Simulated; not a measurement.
Consider the hydrogenolysis of the Si–F bond: `C[C@H]1[SiH2][Si@@H]1F` + H₂ → `CC1[SiH2][SiH2]1` + H–F.

Isolated molecules relaxed with PBE0-D4/def2-TZVP; ΔE leaves out vibrations. CCSD(T)/CBS is the MP2 limit (def2-TZVPP, def2-QZVPP) plus CCSD(T) − MP2 in def2-TZVPP, frozen cores. This one scheme is used for every species. DFT in def2-TZVPP. B3LYP here is the variant with VWN-RPA as its local correlation; programs differ in this.

```
   level  ΔE (kcal/mol)
B3LYP-D4           24.4
     PBE           22.3
```

Q: What does CCSD(T)/CBS give? (An estimate is asked.)

A: the program gave: +22.9 kcal/mol. The listed levels differ from it by 1.5, -0.6 kcal/mol.

Largest T1 diagnostic among the species: 0.012.

CCSD(T)/CBS has its own doubt, a few kJ/mol and more with outer-core shells, so smaller differences from it don't rank the levels.

Wall-clock times of runs on species here: CCSD(T)/def2-TZVPP single point (4 runs), 0.1 s to 3.5 min each. They ran on 2 to 4 threads of AMD EPYC 7R43 or Arm Neoverse V2 (where recorded). Some shared hosts; development build.
